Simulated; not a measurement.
Dispersion coefficients C6 (hartree bohr^6) between ground-configuration atoms and ions, from the Casimir-Polder integral (3/pi) of alpha_A(iw) alpha_B(iw). Calculated with a radial shooting solver on a logarithmic mesh with Libxc functionals: non-relativistic Kohn-Sham, LB94 model potential, spin-unpolarised, spherical densities, point nucleus. Response by self-consistent Sternheimer equations with the Hartree and adiabatic LDA kernel. For heavy and open-shell atoms this level of theory can miss by tens of per cent.

C6,Pt,Au+,Hg2+,Tl3+,Pb4+,Bi5+,At7+,Rn8+
Pt,350.2,,,,,,,
Au+,156.5,82.01,,,,,,
Hg2+,109.1,60.03,44.74,,,,,
Tl3+,81.23,46.21,34.90,27.52,,,,
Pb4+,63.18,36.83,28.11,22.35,18.27,,,
Bi5+,50.73,30.13,23.19,18.56,15.26,12.81,,
At7+,34.97,21.32,16.62,13.44,11.15,9.426,7.025,
Rn8+,29.76,18.32,14.35,11.65,9.698,8.225,6.161,5.415

Static polarisabilities (bohr^3): Pt ([Xe] 4f14 5d9 6s1) 40.77, Au+ ([Xe] 4f14 5d10) 11.27, Hg2+ ([Xe] 4f14 5d10) 6.956, Tl3+ ([Xe] 4f14 5d10) 4.780, Pb4+ ([Xe] 4f14 5d10) 3.514, Bi5+ ([Xe] 4f14 5d10) 2.706, At7+ ([Xe] 4f14 5d10) 1.759, Rn8+ ([Xe] 4f14 5d10) 1.465. The combination rule 2 Ca Cb / ((alpha_b/alpha_a) Ca + (alpha_a/alpha_b) Cb) gives 34.78 for Tl3+-Hg2+, against 34.90 from the integral.

Run times: 8 timed runs behind this took 0.61 to 4.1 s of wall time each (median 0.73 s), on one thread (processor not recorded).
